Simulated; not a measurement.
Cost and result up the ladder for Nb(NMe)(NH2)3 (CH₉N₄Nb) (15 atoms). Total charge 0; singlet. Geometry: PBE0-D4/def2-SVP.

```csv
atom,x (Å),y (Å),z (Å)
Nb1,0.414,0.427,-0.160
N2,-0.763,-0.787,0.295
C3,-1.715,-1.769,0.664
H4,-2.247,-2.171,-0.218
H5,-1.238,-2.624,1.178
H6,-2.479,-1.358,1.349
N7,-0.288,1.379,-1.766
H8,-1.240,1.353,-2.121
H9,0.310,1.808,-2.469
N10,2.125,-0.512,-0.569
H11,3.041,-0.083,-0.452
H12,2.250,-1.507,-0.728
N13,0.626,1.674,1.382
H14,0.891,2.651,1.279
H15,0.314,1.520,2.336
```

Hardware A = 2 threads of AMD EPYC 7R13 on a shared host; B = 2 threads of AMD EPYC 7R13 on a shared host and a share (18 GiB) of an NVIDIA H100 80GB HBM3. Times are rough, and most runs start from the orbitals of an earlier one. PBE0-D4/def2-TZVPD serves as the yardstick here, not as an exact answer. Differences are given only for rows in sets of like size (and for xTB, whose basis is part of the method), since another set adds its own error. Binding counts from free atoms at the same level (Nb sextet, N quartet, C triplet, H doublet; other spins of the atoms weren't run), without zero-point energy or a counterpoise term.

In the def2 sets Nb takes a core potential, while STO-3G treats all electrons; there is no spin–orbit coupling. Correlated methods freeze 5 core orbitals; core or outer-core shells of Nb are correlated, in sets that lack core-valence functions. The rows differ in basis, and correlated rows in double-zeta sets carry the largest basis error.

Correlated methods converge slowly with the basis, most of all in double-zeta sets.

```
                             level  functions  wall time  binding energy per atom (eV)  difference from PBE0-D4/def2-TZVPD (eV)                         remarks
                     HF/STO-3G [A]         61      0.6 s                          2.89                                        –                               –
               PBE-D4/def2-SVP [A]        146      2.2 s                          4.04                                        –                               –
              PBE0-D4/def2-SVP [A]        146      2.9 s                          3.89                                        –                               –
                  HF/def2-TZVP [A]        249      3.1 s                          2.44                                    -1.43                               –
             BLYP-D4/def2-TZVP [A]        249      3.5 s                          3.99                                     0.12                               –
PBE-D4/def2-TZVP (with forces) [A]        249      4.5 s                          4.02                                     0.15                               –
             PBE0-D4/def2-TZVP [A]        249      5.5 s                          3.87                                     0.00                               –
                 MP2/def2-TZVP [A]        249        6 s                          3.83                                    -0.04  test for broken spin undecided
            BHLYP-D4/def2-TZVP [A]        249        6 s                          3.73                                    -0.15                               –
            PBE0-D4/def2-TZVPD [B]        306        6 s                          3.87                                     0.00                               –
             PBE-D4/def2-TZVPD [B]        306        6 s                          4.03                                     0.15                               –
           r2SCAN-D4/def2-TZVP [A]        249      6.5 s                          3.86                                    -0.01                               –
                 HF/def2-TZVPD [B]        306        7 s                          2.45                                    -1.42                               –
              CCSD(T)/def2-SVP [B]        146      9.5 s                          3.66                                        –  test for broken spin undecided
```
